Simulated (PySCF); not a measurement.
These are PBE0-D3(BJ)/def2-TZVP run with PySCF values and carry that method's errors. Gas-phase values, no solvent. 

Reference species (SMILES): `C[C@@H]1C[C@@H]1C` (neutral, multiplicity 1).

The HOMO comes out as -7.60 eV and the HOMO–LUMO gap comes out as 8.97 eV.

Changed species: `C[C@@H]1C[C@H]1C`.

**Question.** What does the change do to the HOMO and HOMO–LUMO gap?

**Answer.** the HOMO is nearly the same; the HOMO–LUMO gap rises by 0.17 eV, to 9.14 eV.
